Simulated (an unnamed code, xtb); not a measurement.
Breaking the C5–H7 bond in CH6BN (SMILES BNC) (multiplicity 1 held, fragments rigid). Energies count from the point at 1.093 Å.
Geometry at that point (charge 0, multiplicity 1):
```xyz
9

B     -0.1738     0.1694     1.3598
H     -1.0466     0.5155     2.0959
H      0.9050    -0.1500     1.7605
N     -0.4214     0.1375    -0.0025
C      0.5047    -0.2521    -1.0532
H     -1.3320     0.4068    -0.3442
H      0.6779     0.5674    -1.7558
H      0.1296    -1.1104    -1.6169
H      1.4567    -0.5259    -0.6023
```

```json
[
 {"level": "GFN2-xTB", "energy at R = 3.498 Å (kJ/mol)": "505.5", "cost": "-"},
 {"level": "R-HF/cc-pVDZ", "energy at R = 3.498 Å (kJ/mol)": "747.0", "cost": "-"},
 {"level": "U-HF/cc-pVDZ", "energy at R = 3.498 Å (kJ/mol)": "355.1", "cost": "-"},
 {"level": "R-MP2/cc-pVDZ", "energy at R = 3.498 Å (kJ/mol)": "589.7", "cost": "-"},
 {"level": "U-MP2/cc-pVDZ", "energy at R = 3.498 Å (kJ/mol)": "437.4", "cost": "-"},
 {"level": "R-SCS-MP2/cc-pVDZ", "energy at R = 3.498 Å (kJ/mol)": "565.0", "cost": "-"},
 {"level": "U-SCS-MP2/cc-pVDZ", "energy at R = 3.498 Å (kJ/mol)": "443.5", "cost": "-"},
 {"level": "R-CCSD/cc-pVDZ", "energy at R = 3.498 Å (kJ/mol)": "498.2", "cost": "-"},
 {"level": "U-CCSD/cc-pVDZ", "energy at R = 3.498 Å (kJ/mol)": "439.7", "cost": "-"},
 {"level": "R-CCSD(T)/cc-pVDZ", "energy at R = 3.498 Å (kJ/mol)": "379.9", "cost": "-"},
 {"level": "U-CCSD(T)/cc-pVDZ", "energy at R = 3.498 Å (kJ/mol)": "440.9", "cost": "-"},
 {"level": "CASSCF(2,2)/cc-pVDZ", "energy at R = 3.498 Å (kJ/mol)": "402.7", "cost": "-"},
 {"level": "SC-NEVPT2 on CASSCF(2,2)/cc-pVDZ", "energy at R = 3.498 Å (kJ/mol)": "432.4", "cost": "×1"},
 {"level": "FIC-NEVPT4(SD) on CASSCF(2,2)/cc-pVDZ", "energy at R = 3.498 Å (kJ/mol)": "438.1", "cost": "×1"},
 {"level": "FIC-MRCISD on CASSCF(2,2)/cc-pVDZ", "energy at R = 3.498 Å (kJ/mol)": "434.6", "cost": "-"},
 {"level": "FIC-MRCISD+Q on CASSCF(2,2)/cc-pVDZ", "energy at R = 3.498 Å (kJ/mol)": "438.8", "cost": "×2"}
]
```

The rows run from 355.1 (U-HF/cc-pVDZ) to 747.0 kJ/mol (R-HF/cc-pVDZ). In cc-pVDZ the value moves U-HF 355.1, U-MP2 437.4, U-CCSD 439.7, U-CCSD(T) 440.9, a shift of 85.8 from U-HF to U-CCSD(T). At this length restricted coupled cluster has broken down: R-CCSD ends too high (498.2) and R-CCSD(T) too low (379.9), against 438.8 kJ/mol from FIC-MRCISD+Q, which is a failure of the method on a closed-shell reference and not the bond's true energy.

R- and RO- levels are restricted; in cc, def2 and unpolarised 6-31G sets they are followed outwards from rest. U- levels take the lowest unrestricted solution at each point, which mixes spins at long bonds. Active spaces are followed from a long bond inwards. Curves can end on different states.

Cores are frozen in the correlated methods.

Doubts at one or more of the structures used: a restricted determinant that unrestricted orbitals would lower (R-HF/cc-pVDZ, R-MP2/cc-pVDZ, R-SCS-MP2/cc-pVDZ, R-CCSD/cc-pVDZ, R-CCSD(T)/cc-pVDZ); a spin-contaminated determinant (U-HF/cc-pVDZ, U-MP2/cc-pVDZ, U-SCS-MP2/cc-pVDZ, U-CCSD/cc-pVDZ, U-CCSD(T)/cc-pVDZ); other coupled-cluster roots lie near (R-CCSD/cc-pVDZ, R-CCSD(T)/cc-pVDZ); T1 above 0.05 (R-CCSD/cc-pVDZ, R-CCSD(T)/cc-pVDZ).

The values were computed with the unnamed code; xtb for the GFN methods. Each number belongs to the level named beside it. The GFN methods have no spin term and hold the electronic entropy of 300 K.

Costs are rough ratios of core time to FIC-NEVPT4(SD) on CASSCF(2,2)/cc-pVDZ (about 2.4 s over the structures, on one shared machine); a dash marks a level with no comparable run of its own.
